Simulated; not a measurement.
Results of a calculation; reference values are marked as such.
Neutral copernicium, configuration [Rn] 5f14 6d9 7s2 7d1 (a chosen configuration; the ground configuration is not known). Code: a radial shooting solver on a logarithmic mesh with Libxc functionals. Model: Dirac Kohn-Sham, PBE, spin-unpolarised, spherical densities, finite nucleus; open shells are shared between the two j in proportion to 2j + 1; Fermi nuclear charge, rms radius 6.07 fm (estimated from 0.836 A^(1/3) + 0.57 fm).

Normalised radial functions P(r) = r R(r) (large component), r in bohr:

| r | 5f7/2 | 6d5/2 |
|---|---|---|
| 0.001087 | 0.0000 | 0.0000 |
| 0.001307 | 0.0000 | 0.0000 |
| 0.001558 | 0.0000 | 0.0001 |
| 0.001858 | 0.0000 | 0.0001 |
| 0.002233 | 0.0000 | 0.0001 |
| 0.002663 | 0.0000 | 0.0002 |
| 0.003176 | 0.0000 | 0.0004 |
| 0.003787 | 0.0000 | 0.0006 |
| 0.004552 | 0.0000 | 0.0010 |
| 0.005428 | 0.0001 | 0.0016 |
| 0.006472 | 0.0001 | 0.0026 |
| 0.00778 | 0.0002 | 0.0042 |
| 0.009277 | 0.0004 | 0.0066 |
| 0.01106 | 0.0007 | 0.0102 |
| 0.01319 | 0.0013 | 0.0157 |
| 0.01586 | 0.0026 | 0.0242 |
| 0.01891 | 0.0047 | 0.0360 |
| 0.02255 | 0.0086 | 0.0524 |
| 0.0271 | 0.0157 | 0.0753 |
| 0.03232 | 0.0275 | 0.1031 |
| 0.03853 | 0.0470 | 0.1357 |
| 0.04595 | 0.0782 | 0.1697 |
| 0.05523 | 0.1285 | 0.2001 |
| 0.06586 | 0.1990 | 0.2140 |
| 0.07853 | 0.2948 | 0.2008 |
| 0.0944 | 0.4204 | 0.1461 |
| 0.1126 | 0.5537 | 0.0509 |
| 0.1342 | 0.6756 | -0.0749 |
| 0.1601 | 0.7487 | -0.2007 |
| 0.1924 | 0.7232 | -0.2822 |
| 0.2294 | 0.5605 | -0.2654 |
| 0.2736 | 0.2498 | -0.1365 |
| 0.3288 | -0.1981 | 0.0866 |
| 0.3921 | -0.6623 | 0.3028 |
| 0.4676 | -1.0542 | 0.4213 |
| 0.5575 | -1.2809 | 0.3712 |
| 0.6702 | -1.3004 | 0.1364 |
| 0.7991 | -1.1416 | -0.1918 |
| 0.9529 | -0.8832 | -0.5185 |
| 1.145 | -0.5935 | -0.7634 |
| 1.366 | -0.3582 | -0.8603 |
| 1.629 | -0.1905 | -0.8288 |
| 1.942 | -0.0884 | -0.7070 |
| 2.334 | -0.0337 | -0.5344 |
| 2.784 | -0.0112 | -0.3678 |
| 3.319 | -0.0030 | -0.2274 |
| 3.99 | -0.0006 | -0.1216 |
| 4.758 | -0.0001 | -0.0583 |
| 5.673 | 0.0000 | -0.0238 |
| 6.765 | 0.0000 | -0.0082 |
| 8.132 | 0.0000 | -0.0022 |
| 9.697 | 0.0000 | -0.0005 |
| 11.56 | 0.0000 | -0.0001 |
| 13.9 | 0.0000 | 0.0000 |
| 16.57 | 0.0000 | 0.0000 |
| 19.76 | 0.0000 | 0.0000 |
| 23.57 | 0.0000 | 0.0000 |
| 28.33 | 0.0000 | 0.0000 |
| 33.78 | 0.0000 | 0.0000 |

5f7/2: eigenvalue -77.077 eV, 1 radial node at r = 0.304 bohr, <r> = 0.720 bohr, 90 % of the charge inside 1.09 bohr. 6d5/2: eigenvalue -14.181 eV, 3 radial nodes at r = 0.121, 0.308, 0.724 bohr, <r> = 1.74 bohr, 90 % of the charge inside 2.62 bohr.

Run time: the run behind this took 0.27 s (wall time) on one thread (processor not recorded).
